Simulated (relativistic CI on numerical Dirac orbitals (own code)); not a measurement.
What each ingredient does to the levels of Fm XXI

Base calculation: Dirac-Coulomb-Breit CI, KLI orbitals optimised for each configuration, QED by a radiative potential, unscaled Slater integrals.

Configuration list (outside the closed core [Kr] 4d10 4f14 5s2): 5p6 5d10 6s2, 5p6 5d10 6s 5f, 5p6 5d10 6s 6p, 5p6 5d10 6s 6d, 5p6 5d9 6s2 5f, 5p6 5d10 5f 6d, 5p6 5d10 6s 6f, 5p6 5d10 6p 6d, 5p6 5d10 5f 5g, 5p6 5d10 6s 6g, 5p6 5d10 6s 5g, 5p6 5d10 5g 6p, 5p6 5d10 6s 7s, 5p6 5d9 6s2 5g, 5p6 5d9 6s2 6p, 5p5 5d10 6s2 5f, 5p6 5d10 6s 7p, 5p6 5d10 5f 6g, 5p6 5d10 6p 6g, 5p6 5d10 5f2, 5p6 5d9 5f3, 5p6 5d10 6p2, 5p6 5d9 5f 6p2, 5p6 5d10 5f 6p, 5p6 5d9 5f2 6p, 5p6 5d10 6d2, 5p6 5d9 5f 6d2, 5p6 5d10 5g2, 5p6 5d9 5f 5g2, 5p6 5d10 5f 6f, 5p6 5d9 5f2 6f. Double excitations out of closed p, d and f shells are left out; levels of such configurations are missing from the list, as are those of other unlisted configurations, and high levels can miss mixing partners. Some configurations lack a partner that the ground configuration has and come out too high, among them 5p6 5d9 6s2 5g, 5p6 5d9 6s2 6p, 5p5 5d10 6s2 5f.

Variants: (1) non-relativistic limit. Shifts of the energy above 5p6 5d10 6s2 1S_0, in cm⁻¹, for the lowest level and the first level of each name with at least 55 % of one term (blank where a level changes its place among those of its configuration and J or its character, or is not in the variant):

```tsv
Level	Base	Δ(1)
5p6 5d10 6s2 1S_0	0	0
5p6 5d10 6s 5f 3F°_2	119157	-448560
5p6 5d10 6s 5f 3F°_3	123352	-452756
5p6 5d10 6s 5f 3F°_4	144954	-474357
5p6 5d10 6s 5f 1F°_3	154519	-475895
5p6 5d10 6s 6p 3P°_0	229295	-47464
5p6 5d10 6s 6p 3P°_1	246368	-64537
5p6 5d10 5f2 3H_4	271997	-893173
5p6 5d10 5f2 3F_2	283144	-897019
5p6 5d10 5f2 3H_5	295784	-916961
5p6 5d10 5f2 3F_3	302757	-916632
5p6 5d10 5f2 3H_6	313539	-934716
5p6 5d10 5f2 3P_0	315802	-902145
5p6 5d10 5f2 3F_4	328932
```

At this charge transitions that keep the count of f electrons are usually good to a few per cent. Terms inside the open d or f shell come out 10 to 20 % too wide with unscaled integrals. Levels that differ in their count of f electrons can be misplaced by several ten thousand cm⁻¹, since the correlation energy of f electrons is missing or only estimated; rates across such gaps can be off by orders of magnitude.

Ionisation energy from one configuration of each of the two ions, the ground ones as tabulated or assumed: base 429.902 eV. The NIST ASD value (theoretical) is 430 ± 4 eV.

LS names give the leading component of a level, which can be under half, so a name can repeat, a term be missing and a line seem to break the LS rules.

Run times: of two timed runs behind this, the shorter took 5.1 s of wall time and the longer 7.6 s, on one thread of Intel Xeon 6975P-C (Granite Rapids). The hosts were shared with other jobs, which can slow a run.
